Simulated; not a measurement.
Hg46+, 34 electrons, occupied as [Ar] 3d10 4s2 4p4.

Calculated with a radial shooting solver on a logarithmic mesh with Libxc functionals: Dirac Kohn-Sham, PBE, spin-unpolarised, spherical densities, point nucleus; open shells are shared between the two j in proportion to 2j + 1.

Energy parts (eV):
part                       energy
total                  -495060.08
kinetic                 577296.27
electron-nucleus      -1163308.19
Hartree                  98618.28
exchange-correlation     -7666.44

Orbitals (lengths in bohr, moments of r in powers of bohr; r(max) is where P^2 peaks):
| orbital | occ. | eigenvalue (eV) | <r^2> | <1/r> | r(max) | <r> | small-component weight |
|---|---|---|---|---|---|---|---|
| 1s1/2 | 2 | -85387.86 | 0.0003806 | 97.68 | 0.01022 | 0.01658 | 9.27e-02 |
| 2s1/2 | 2 | -17029.96 | 0.005722 | 24.08 | 0.05931 | 0.06915 | 2.13e-02 |
| 2p1/2 | 2 | -16437.16 | 0.004042 | 24.01 | 0.04359 | 0.05685 | 2.14e-02 |
| 2p3/2 | 4 | -14484.81 | 0.005221 | 19.43 | 0.05107 | 0.06549 | 1.90e-02 |
| 3s1/2 | 2 | -5716.550 | 0.03611 | 8.974 | 0.1658 | 0.1775 | 7.35e-03 |
| 3p1/2 | 2 | -5456.574 | 0.03278 | 8.879 | 0.1545 | 0.1677 | 7.29e-03 |
| 3p3/2 | 4 | -5008.590 | 0.03862 | 7.692 | 0.1692 | 0.1826 | 6.61e-03 |
| 3d3/2 | 4 | -4590.335 | 0.02930 | 7.575 | 0.1313 | 0.1584 | 6.46e-03 |
| 3d5/2 | 6 | -4493.182 | 0.03086 | 7.307 | 0.1353 | 0.1629 | 6.28e-03 |
| 4s1/2 | 2 | -2710.930 | 0.1427 | 4.314 | 0.3520 | 0.3560 | 3.22e-03 |
| 4p1/2 | 1.33333 | -2598.066 | 0.1403 | 4.241 | 0.3467 | 0.3516 | 3.16e-03 |
| 4p3/2 | 2.66667 | -2450.611 | 0.1577 | 3.836 | 0.3698 | 0.3731 | 2.95e-03 |
| 4d3/2 | 0 | -2274.198 | 0.1480 | 3.723 | 0.3517 | 0.3596 | 2.81e-03 |
| 4d5/2 | 0 | -2242.312 | 0.1528 | 3.633 | 0.3580 | 0.3655 | 2.76e-03 |
| 5s1/2 | 0 | -1579.009 | 0.4055 | 2.517 | 0.6237 | 0.6020 | 1.79e-03 |

The highest occupied level is 4p3/2 at -2450.6 eV. For comparison, the ionisation energy in NIST's Atomic Spectra Database is 2478 eV (theoretical). In exact Kohn-Sham theory the highest level is minus the ionisation energy, but local and semilocal functionals leave it too shallow, through self-interaction and a potential that decays too fast; potentials with the right tail come closer.

Beside tabulated values, note that spin-unpolarised runs miss the spin-polarisation part of the exchange energy of open shells.

The calculation behind this took 0.14 s (wall time) on one thread (processor not recorded).
